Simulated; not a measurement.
## Molecular dynamics of H₄O₄Si

Input:

```yaml
crystal:
  periodic: [false, false, false]
  atoms:
    - { symbol: Si, position_ang: [-0.398, -0.3405, -0.1652] }
    - { symbol: O, position_ang: [1.4442, 0.1206, 0.652] }
    - { symbol: O, position_ang: [-0.4413, -1.1613, 1.1601] }
    - { symbol: H, position_ang: [0.7411, -0.6999, 1.3345] }
    - { symbol: O, position_ang: [-1.2099, 1.0336, -0.428] }
    - { symbol: O, position_ang: [-0.0835, -0.9985, -1.5871] }
    - { symbol: H, position_ang: [1.5296, 0.9661, 1.0886] }
    - { symbol: H, position_ang: [-1.5665, 1.5254, 0.3077] }
    - { symbol: H, position_ang: [-0.0156, -0.4454, -2.3626] }
magnetization:
  spin_polarized: true
basis:
  gaussian: { orbitals: STO-3G }
hamiltonian:
  xc: blyp
md:
  timestep: 0.5
  n_steps: 150
  ensemble: nve
  temperature: 600.0
  initial_velocities: maxwell_boltzmann
  seed: 681370
```

Launched with:

```bash
$ dft run input.yaml --threads 1 --pin off --max-ram 2048MiB --backend cpu --events-out ev --progress --plain --runs-dir out
```

It starts from a rough guess of a transition structure, not a stationary point.

Output, in part (one step line in 3, the closing report, with atoms numbered from 0):

```
md step     0: t =     0.00 fs  T =   600.0 K  F+E_penalty+E_count = -15919.89302194 eV  E_kin = 0.542892 eV  conserved = -15919.35012995 eV  (26 SCF iters)
md step     3: t =     1.50 fs  T =   964.7 K  F+E_penalty+E_count = -15920.23479305 eV  E_kin = 0.872904 eV  conserved = -15919.36188941 eV  (29 SCF iters)
md step     6: t =     3.00 fs  T =   913.2 K  F+E_penalty+E_count = -15920.18343131 eV  E_kin = 0.826324 eV  conserved = -15919.35710689 eV  (30 SCF iters)
md step     9: t =     4.50 fs  T =   719.3 K  F+E_penalty+E_count = -15920.00234691 eV  E_kin = 0.650876 eV  conserved = -15919.35147138 eV  (30 SCF iters)
md step    12: t =     6.00 fs  T =  1117.1 K  F+E_penalty+E_count = -15920.36639545 eV  E_kin = 1.010748 eV  conserved = -15919.35564783 eV  (30 SCF iters)
md step    15: t =     7.50 fs  T =  1578.4 K  F+E_penalty+E_count = -15920.78850231 eV  E_kin = 1.428138 eV  conserved = -15919.36036394 eV  (29 SCF iters)
md step    18: t =     9.00 fs  T =  1609.7 K  F+E_penalty+E_count = -15920.81131492 eV  E_kin = 1.456476 eV  conserved = -15919.35483914 eV  (29 SCF iters)
md step    21: t =    10.50 fs  T =  1867.0 K  F+E_penalty+E_count = -15921.04538347 eV  E_kin = 1.689264 eV  conserved = -15919.35611971 eV  (28 SCF iters)
md step    24: t =    12.00 fs  T =  2157.7 K  F+E_penalty+E_count = -15921.31312215 eV  E_kin = 1.952371 eV  conserved = -15919.36075137 eV  (30 SCF iters)
md step    27: t =    13.50 fs  T =  1950.5 K  F+E_penalty+E_count = -15921.11917955 eV  E_kin = 1.764876 eV  conserved = -15919.35430367 eV  (30 SCF iters)
md step    30: t =    15.00 fs  T =  1924.4 K  F+E_penalty+E_count = -15921.09519810 eV  E_kin = 1.741248 eV  conserved = -15919.35395058 eV  (30 SCF iters)
md step    33: t =    16.50 fs  T =  2150.7 K  F+E_penalty+E_count = -15921.30512284 eV  E_kin = 1.946038 eV  conserved = -15919.35908435 eV  (29 SCF iters)
md step    36: t =    18.00 fs  T =  2042.3 K  F+E_penalty+E_count = -15921.20623980 eV  E_kin = 1.847883 eV  conserved = -15919.35835702 eV  (29 SCF iters)
md step    39: t =    19.50 fs  T =  1725.2 K  F+E_penalty+E_count = -15920.91569758 eV  E_kin = 1.560954 eV  conserved = -15919.35474395 eV  (27 SCF iters)
md step    42: t =    21.00 fs  T =  1667.4 K  F+E_penalty+E_count = -15920.86807911 eV  E_kin = 1.508671 eV  conserved = -15919.35940764 eV  (29 SCF iters)
md step    45: t =    22.50 fs  T =  1361.8 K  F+E_penalty+E_count = -15920.58970363 eV  E_kin = 1.232226 eV  conserved = -15919.35747785 eV  (30 SCF iters)
md step    48: t =    24.00 fs  T =   909.7 K  F+E_penalty+E_count = -15920.17556230 eV  E_kin = 0.823123 eV  conserved = -15919.35243923 eV  (30 SCF iters)
md step    51: t =    25.50 fs  T =   921.0 K  F+E_penalty+E_count = -15920.18855735 eV  E_kin = 0.833313 eV  conserved = -15919.35524388 eV  (31 SCF iters)
md step    54: t =    27.00 fs  T =  1060.6 K  F+E_penalty+E_count = -15920.31869653 eV  E_kin = 0.959610 eV  conserved = -15919.35908651 eV  (29 SCF iters)
md step    57: t =    28.50 fs  T =   945.5 K  F+E_penalty+E_count = -15920.21085572 eV  E_kin = 0.855478 eV  conserved = -15919.35537732 eV  (30 SCF iters)
md step    60: t =    30.00 fs  T =  1087.2 K  F+E_penalty+E_count = -15920.33828358 eV  E_kin = 0.983759 eV  conserved = -15919.35452409 eV  (30 SCF iters)
md step    63: t =    31.50 fs  T =  1448.9 K  F+E_penalty+E_count = -15920.67227890 eV  E_kin = 1.310957 eV  conserved = -15919.36132220 eV  (30 SCF iters)
md step    66: t =    33.00 fs  T =  1328.6 K  F+E_penalty+E_count = -15920.55635311 eV  E_kin = 1.202118 eV  conserved = -15919.35423496 eV  (31 SCF iters)
md step    69: t =    34.50 fs  T =  1415.8 K  F+E_penalty+E_count = -15920.63400507 eV  E_kin = 1.281027 eV  conserved = -15919.35297797 eV  (30 SCF iters)
md step    72: t =    36.00 fs  T =  1901.9 K  F+E_penalty+E_count = -15921.07975729 eV  E_kin = 1.720833 eV  conserved = -15919.35892412 eV  (30 SCF iters)
md step    75: t =    37.50 fs  T =  2053.4 K  F+E_penalty+E_count = -15921.21794061 eV  E_kin = 1.857938 eV  conserved = -15919.36000271 eV  (28 SCF iters)
md step    78: t =    39.00 fs  T =  1869.9 K  F+E_penalty+E_count = -15921.04410100 eV  E_kin = 1.691941 eV  conserved = -15919.35216016 eV  (28 SCF iters)
md step    81: t =    40.50 fs  T =  2162.4 K  F+E_penalty+E_count = -15921.31698103 eV  E_kin = 1.956542 eV  conserved = -15919.36043887 eV  (28 SCF iters)
md step    84: t =    42.00 fs  T =  2118.0 K  F+E_penalty+E_count = -15921.27493530 eV  E_kin = 1.916431 eV  conserved = -15919.35850432 eV  (28 SCF iters)
md step    87: t =    43.50 fs  T =  1777.6 K  F+E_penalty+E_count = -15920.96122239 eV  E_kin = 1.608390 eV  conserved = -15919.35283237 eV  (29 SCF iters)
md step    90: t =    45.00 fs  T =  1878.7 K  F+E_penalty+E_count = -15921.05447243 eV  E_kin = 1.699863 eV  conserved = -15919.35460947 eV  (28 SCF iters)
md step    93: t =    46.50 fs  T =  2215.4 K  F+E_penalty+E_count = -15921.36386700 eV  E_kin = 2.004558 eV  conserved = -15919.35930928 eV  (28 SCF iters)
md step    96: t =    48.00 fs  T =  2225.0 K  F+E_penalty+E_count = -15921.37156115 eV  E_kin = 2.013237 eV  conserved = -15919.35832391 eV  (26 SCF iters)
md step    99: t =    49.50 fs  T =  2067.3 K  F+E_penalty+E_count = -15921.22490309 eV  E_kin = 1.870560 eV  conserved = -15919.35434270 eV  (27 SCF iters)
md step   102: t =    51.00 fs  T =  2095.0 K  F+E_penalty+E_count = -15921.25550893 eV  E_kin = 1.895622 eV  conserved = -15919.35988655 eV  (28 SCF iters)
md step   105: t =    52.50 fs  T =  1836.6 K  F+E_penalty+E_count = -15921.01701294 eV  E_kin = 1.661831 eV  conserved = -15919.35518205 eV  (27 SCF iters)
md step   108: t =    54.00 fs  T =  1713.6 K  F+E_penalty+E_count = -15920.90403605 eV  E_kin = 1.550470 eV  conserved = -15919.35356588 eV  (28 SCF iters)
md step   111: t =    55.50 fs  T =  1930.1 K  F+E_penalty+E_count = -15921.10458029 eV  E_kin = 1.746366 eV  conserved = -15919.35821406 eV  (27 SCF iters)
md step   114: t =    57.00 fs  T =  2003.4 K  F+E_penalty+E_count = -15921.16897525 eV  E_kin = 1.812685 eV  conserved = -15919.35629053 eV  (27 SCF iters)
md step   117: t =    58.50 fs  T =  2097.4 K  F+E_penalty+E_count = -15921.25517535 eV  E_kin = 1.897736 eV  conserved = -15919.35743967 eV  (27 SCF iters)
md step   120: t =    60.00 fs  T =  2224.5 K  F+E_penalty+E_count = -15921.36999203 eV  E_kin = 2.012790 eV  conserved = -15919.35720189 eV  (26 SCF iters)
md step   123: t =    61.50 fs  T =  2210.2 K  F+E_penalty+E_count = -15921.35837925 eV  E_kin = 1.999799 eV  conserved = -15919.35858066 eV  (26 SCF iters)
md step   126: t =    63.00 fs  T =  1988.0 K  F+E_penalty+E_count = -15921.15282907 eV  E_kin = 1.798803 eV  conserved = -15919.35402651 eV  (27 SCF iters)
md step   129: t =    64.50 fs  T =  2042.9 K  F+E_penalty+E_count = -15921.20418821 eV  E_kin = 1.848478 eV  conserved = -15919.35570986 eV  (27 SCF iters)
md step   132: t =    66.00 fs  T =  2197.3 K  F+E_penalty+E_count = -15921.34646591 eV  E_kin = 1.988157 eV  conserved = -15919.35830939 eV  (26 SCF iters)
md step   135: t =    67.50 fs  T =  2079.5 K  F+E_penalty+E_count = -15921.23991400 eV  E_kin = 1.881603 eV  conserved = -15919.35831115 eV  (26 SCF iters)
md step   138: t =    69.00 fs  T =  1868.2 K  F+E_penalty+E_count = -15921.04315111 eV  E_kin = 1.690394 eV  conserved = -15919.35275752 eV  (28 SCF iters)
md step   141: t =    70.50 fs  T =  2007.9 K  F+E_penalty+E_count = -15921.17700907 eV  E_kin = 1.816812 eV  conserved = -15919.36019734 eV  (28 SCF iters)
md step   144: t =    72.00 fs  T =  1859.4 K  F+E_penalty+E_count = -15921.03749554 eV  E_kin = 1.682438 eV  conserved = -15919.35505714 eV  (28 SCF iters)
md step   147: t =    73.50 fs  T =  1850.4 K  F+E_penalty+E_count = -15921.02831699 eV  E_kin = 1.674309 eV  conserved = -15919.35400822 eV  (28 SCF iters)
md step   150: t =    75.00 fs  T =  2151.4 K  F+E_penalty+E_count = -15921.30442141 eV  E_kin = 1.946629 eV  conserved = -15919.35779250 eV  (27 SCF iters)
Total energy: -15921.30464846 eV, -585.0971539829 hartree
Atom 0 at    -0.076530    -0.201110    -0.008352 Å, force    -2.389431    -2.469837    -1.030806 eV/Å
Atom 1 at     1.478125     0.487720     0.266978 Å, force     2.422692    -1.325018    -1.736035 eV/Å
Atom 2 at    -0.929436    -1.521705     0.998300 Å, force     1.417738     1.819027    -0.782345 eV/Å
Atom 3 at    -0.793727    -1.182496     1.974957 Å, force    -0.019059     0.025689     0.387499 eV/Å
Atom 4 at    -1.327539     1.077120    -0.267139 Å, force     1.710171    -1.437731     0.279990 eV/Å
Atom 5 at     0.016060    -1.166545    -1.470274 Å, force    -1.558526     1.689950    -0.563984 eV/Å
Atom 6 at     2.112012    -0.063086    -0.526218 Å, force    -2.053693     1.508654     2.389322 eV/Å
Atom 7 at    -1.224840     1.277555     0.739869 Å, force    -1.013905     1.375214     0.894983 eV/Å
Atom 8 at    -0.865485    -0.699584    -1.918820 Å, force     1.484014    -1.185946     0.161376 eV/Å
Dipole moment:     0.133560     0.180687     0.264250 e Å
```

The run went to its last step. The conserved energy stayed within 1.4 meV per atom of its start (net change -0.85 meV per atom), so the integration is sound. The system heated up, since it started high on the potential surface and ran downhill. A run of 0.075 ps of so small a system gives no equilibrium averages. The orbitals stay closed-shell, which can raise the energy where a bond breaks towards radicals; this wasn't checked here. Limits of this set-up: minimal basis.

The step under study would form O2–H4 and break Si1–O2, O3–H4. These pairs go: O2–H4 1.28 → 3.30 Å, Si1–O2 2.07 → 1.72 Å, O3–H4 1.28 → 1.04 Å. In the last frame they stand as before the step (other bonds may differ from the relaxed reactants and products). It ends as one piece, H4O4Si. Pairs count as bonded within 1.25 times the sum of covalent radii (0.12 Å more for H–H).

Last frame:

```xyz
9
Properties=species:S:1:pos:R:3
Si -0.076 -0.201 -0.008
O 1.478 0.488 0.267
O -0.929 -1.522 0.998
H -0.794 -1.183 1.975
O -1.327 1.077 -0.267
O 0.016 -1.167 -1.470
H 2.112 -0.063 -0.526
H -1.225 1.278 0.740
H -0.866 -0.700 -1.919
```

The run took 9.7 min on 1 thread of Intel(R) Xeon(R) Processor @ 2.50GHz (Skylake/Cascade Lake), on a shared host, peak memory 0.12 GiB.
